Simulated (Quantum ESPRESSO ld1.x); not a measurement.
Results of a calculation; reference values are marked as such.
Q: All-electron atom: Fr I in [Rn] 7p1 (not the ground configuration). Level of theory: Dirac Kohn-Sham, PBEsol, spin-unpolarised, spherical densities, point nucleus; open shells are shared between the two j in proportion to 2j + 1 (ld1.x of Quantum ESPRESSO 7.5). Some entries of the table are withheld. Estimate them.

orbital,occ.,eigenvalue (eV),r(max) (bohr)
1s1/2,2,-101180,0.0090
2s1/2,2,-18491.8,0.053
2p1/2,2,-17795.4,0.039
2p3/2,4,-14886.7,0.047
3s1/2,2,-4561.19,0.149
3p1/2,2,-4245.99,0.138
3p3/2,4,-3586.01,0.155
3d3/2,4,(1),0.120
3d5/2,6,(2),0.124
4s1/2,2,-1103.94,0.331
4p1/2,2,-964.681,0.328
4p3/2,4,-797.623,0.361
4d3/2,4,-573.252,0.350
4d5/2,6,-542.184,0.361
4f5/2,6,-248.766,0.313
4f7/2,8,-241.146,0.315
5s1/2,2,-222.229,0.702
5p1/2,2,-171.110,0.731
5p3/2,4,-135.226,0.804
5d3/2,4,-61.6783,0.892
5d5/2,6,-56.7059,0.921
6s1/2,2,-29.8064,(3)
6p1/2,2,-17.0680,1.78
6p3/2,4,-12.4435,2.00
7p1/2,0.333333,-1.4030,6.59
7p3/2,0.666667,-1.1954,7.38

A: 
(1) 3d3/2 eigenvalue (eV): -3077.82
(2) 3d5/2 eigenvalue (eV): -2940.32
(3) 6s1/2 r(max) (bohr): 1.59

Cost: the run behind this took 1.5 s of wall time on one thread (processor not recorded).
